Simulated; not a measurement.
Reaction (redistribution): `[SiH3]B(Cl)Cl` + `COB(O)F` → `OB(F)O[SiH3]` + `CB(Cl)Cl`

Computed with an electronic-structure code on PBE0-D4/def2-TZVP structures; ΔE is electronic, products minus reactants. CBS: MP2 limit from def2 TZ/QZ plus the TZ coupled-cluster correction, frozen cores. Functionals use def2-TZVPP. HSE06 is defined as in plane-wave codes. One conformer a species, not always the lowest.

`[SiH3]B(Cl)Cl`:

```xyz
7

Si    0.569   -0.224   -0.667
B    -0.728    0.285    0.796
Cl   -0.231    0.160    2.464
Cl   -2.339    0.851    0.450
H     1.781    0.630   -0.552
H     0.975   -1.643   -0.475
H    -0.027   -0.058   -2.017
```

`COB(O)F`:

Z-matrix (Å, degrees):
```
C
O 1 1.414
H 1 1.092 2 108.7
H 1 1.092 2 108.8 3 -118.3
H 1 1.091 2 111.8 3 120.8
B 2 1.344 1 122.2 3 -121.5
F 6 1.336 2 117.4 1 -180.0
O 6 1.361 2 122.7 1 0.0
H 8 0.959 6 112.6 2 180.0
```

`OB(F)O[SiH3]`:

```xyz
9

O    -0.204    1.724   -0.308
B    -0.396    0.935    0.781
F    -0.831    1.468    1.925
O    -0.153   -0.390    0.732
Si    0.383   -1.371   -0.488
H    -0.411    2.648   -0.150
H     0.448   -2.740    0.074
H     1.730   -0.940   -0.937
H    -0.565   -1.333   -1.628
```

`CB(Cl)Cl`:

```xyz
7

C     0.426    0.576    0.246
B    -0.449   -0.582   -0.303
Cl    0.275   -2.001   -1.029
Cl   -2.195   -0.540   -0.171
H     0.658    0.350    1.295
H     1.380    0.663   -0.276
H    -0.095    1.534    0.238
```

**Question.** Is it downhill or uphill in electronic energy at CCSD(T)/CBS, and by how much? (Estimate.)

**Answer.** The program gave: Downhill: ΔE = -51.2 kcal/mol.

**Question.** What do these levels give: r2SCAN0-D4, PBE-QIDH, BLYP, r2SCAN, PBE0, HSE06? (An estimate is asked.)

**Answer.** The calculation gave: r2SCAN0-D4 -51.7, PBE-QIDH -51.3, BLYP -47.8, r2SCAN -50.6, PBE0 -48.1, HSE06 -48.1 kcal/mol.

Largest T1 diagnostic among the species: 0.013.

Leaving LDA and LC-ωPBE aside and taking each functional with its dispersion term where it has one, the values, not all of them listed here, spread over 6.9 kcal/mol, from BHLYP-D4 to revPBE-D4. From PBE to PBE0 (25 % exact exchange), in def2-TZVPP and without D4, ΔE moves by −2.5 kcal/mol.

Wall-clock times of runs on species here (7 to 9 atoms): LC-wPBE/def2-TZVPP single point (2 runs), 1.5 to 1.8 s each on 4 threads; PBE-D4/def2-TZVPP single point (4 runs), 1.4 to 5.5 s each on 2 to 4 threads; BHLYP-D4/def2-TZVPP single point (4 runs), 1.7 to 7 s each on 2 to 4 threads; r2SCAN0-D4/def2-TZVPP single point (4 runs), 2.9 to 11 s each on 2 to 4 threads; PBE0-D4/def2-TZVP relaxation (4 runs), 14 to 56 s each on 2 to 4 threads; PBE0-D4/def2-TZVP vibrational analysis (4 runs), 52 s to 4.2 min each on 2 to 4 threads. The processor was Arm Neoverse V1 (where recorded). Some hosts were shared with other jobs. The program was a development build.
